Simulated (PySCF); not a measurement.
Electron correlation in Po²⁺ (polonium, charge +2)

[Xe] 4f14 5d10 6s1 6p3, high-spin 5S determinant (an excited configuration). All numbers are calculated (PySCF 2.14, scalar relativity by spin-free X2C-1e, in aug-cc-pwCVTZ-DK3 with one added diffuse shell each of s, d, f type (12s10p9d6f1g, 138 functions)). Frozen: [Kr] 4d10 4f14; 22 electrons correlated.

MP2 pair energies summed by pair of shells (mhartree):

```csv
pair,energy,share (%)
5d-5d,-284.79,47.0
5p-5d,-110.44,18.2
5d-6p,-84.46,13.9
5p-5p,-31.28,5.2
5d-6s,-25.55,4.2
5s-5d,-21.18,3.5
5s-5p,-14.81,2.4
6p-6p,-11.62,1.9
5p-6p,-9.30,1.5
5p-6s,-5.32,0.9
6s-6p,-2.96,0.5
5s-5s,-2.72,0.4
5s-6p,-1.13,0.2
5s-6s,-0.63,0.1
```

Total MP2 correlation energy: -606.19 mhartree.

Same-spin part -226.59 and opposite-spin part -379.60 mhartree; SCS-MP2 scales them by 1/3 and 6/5 to -531.05 mhartree.

Spin-orbit coupling is strong in this species, so the high-spin LS determinant is a model state.
